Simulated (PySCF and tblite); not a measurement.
Values are calculated unless marked as measured or tabulated.
4 regioisomers of C7H12:

```tsv
isomer	SMILES
A	[CH3:1][C@H:2]1[C@@H:3]2[CH2:4][CH2:5][CH2:6][C@H:7]12
B	[CH3:1][C@@:2]12[CH2:3][CH2:4][CH2:5][C@@H:6]1[CH2:7]2
C	[CH3:1][C@@H:2]1[CH2:3][C@@H:4]2[CH2:5][C@@H:6]2[CH2:7]1
D	[CH3:1][C@@H:2]1[CH2:3][CH2:4][C@@H:5]2[CH2:6][C@H:7]12
```

Each isomer is a Boltzmann average at 298.15 K over at most 4 conformers: GFN2-xTB geometries, energies PBE0/def2-SVP (IEF-PCM, cyclohexane) (D3(BJ) added where defined), GFN2-xTB thermal terms. Programs: PySCF with density fitting and tblite.

**Question.** Rank the isomers by free energy at 298.15 K.

**Answer.** 
```
isomer  ΔG (kcal/mol)  ΔE, lowest conformer  conformers  largest weight %  rms dipole (D)
     B            0.0                   0.0           2               100            0.22
     A            1.2                   1.2           2               100            0.06
     D            2.0                   1.7           1               100            0.24
     C            4.9                   4.9           2                63            0.29
```

ΔG is for one enantiomer.

Run time: the calculation behind this (19 atoms in its input) took 3.7 min (wall time) on one thread of Arm Neoverse V2, with a peak memory of 1.1 GiB. The host was shared, so the time is rough.
